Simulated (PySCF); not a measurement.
## Distorted geometries of At(CH3)2(OH)

At(CH3)2(OH) (singlet). PySCF 2.14.0, RKS r2SCAN, At def2-SVP with ECP60, C def2-SVP, H def2-SVP, O def2-SVP; non-relativistic Hamiltonian with scalar-relativistic core potentials where named; density fitting; no spin-orbit coupling. Relaxed geometry:

```xyz
11

At   -0.2712   -0.4698   -0.5946
C     1.9967    0.2588   -0.7225
H     2.0925    0.8776   -1.6233
H     2.2200    0.8113    0.1975
H     2.5914   -0.6603   -0.7992
C    -0.7745    1.8585   -0.7225
H    -0.2865    2.2509   -1.6233
H    -1.8678    1.9138   -0.7992
H    -0.4077    2.3282    0.1975
O    -1.4138   -2.4491   -0.4945
H    -1.5520   -2.6885    0.4358
```

Question: Order these distorted geometries by energy above the relaxed one, lowest first.
A.
```xyz
11

At   -0.2946   -0.3920   -0.4888
C     1.8063    0.2218   -0.8482
H     2.1446    0.8244   -1.6462
H     2.3901    0.7060    0.1500
H     2.5739   -0.5115   -0.8946
C    -0.9275    1.7674   -0.6844
H    -0.1995    2.1360   -1.5433
H    -1.8313    2.0214   -0.7712
H    -0.3662    2.3029    0.2628
O    -1.5410   -2.4873   -0.5404
H    -1.4275   -2.5576    0.4561
```
B.
```xyz
11

At   -0.2015   -0.4681   -0.6532
C     2.0317    0.2450   -0.8082
H     2.0598    0.8286   -1.6359
H     2.2026    0.8223    0.2285
H     2.4340   -0.6963   -0.7325
C    -0.7916    1.7535   -0.7953
H    -0.3455    2.2763   -1.5567
H    -1.8161    1.9797   -0.7821
H    -0.3825    2.3404    0.0966
O    -1.3945   -2.3655   -0.3972
H    -1.4692   -2.6844    0.4878
```
C.
```xyz
11

At   -0.2304   -0.3767   -0.5885
C     1.7897    0.0998   -0.7022
H     2.0722    1.0863   -1.6628
H     2.1927    0.6824    0.1835
H     2.7449   -0.8492   -0.7301
C    -0.8905    1.6979   -0.8445
H    -0.2216    2.3500   -1.6231
H    -1.9912    1.9292   -0.7882
H    -0.4864    2.3224    0.2725
O    -1.2976   -2.3131   -0.5994
H    -1.3545   -2.5974    0.5345
```

Answer: B (0.96 eV), A (2.36 eV), C (4.32 eV).

Question: Which forces (eV/Å) act in the one that lies 4.32 eV up?

Answer: 
```
At  -3.06 -2.47 -0.74
C    8.60  2.81 -1.59
H   -0.82 -3.39  2.47
H   -0.64 -0.48 -0.38
H   -3.36  2.62 -0.44
C    2.30  6.25  2.66
H   -1.95 -1.68  1.24
H    0.75 -0.49 -0.63
H   -1.19 -1.74 -3.06
O   -0.68 -2.41  5.47
H    0.04  0.98 -4.99
```
Forces carry noise of the integration grid, about 0.01 to 0.03 eV/Å.

No frequency check is given that shows the relaxed geometry to be a minimum.

Cost: 4 timed runs behind this (inputs of 11 atoms) took 6.2 s to 2.9 min of wall time each, on 2 threads of Arm Neoverse V2. The hosts were shared, so the times are rough.
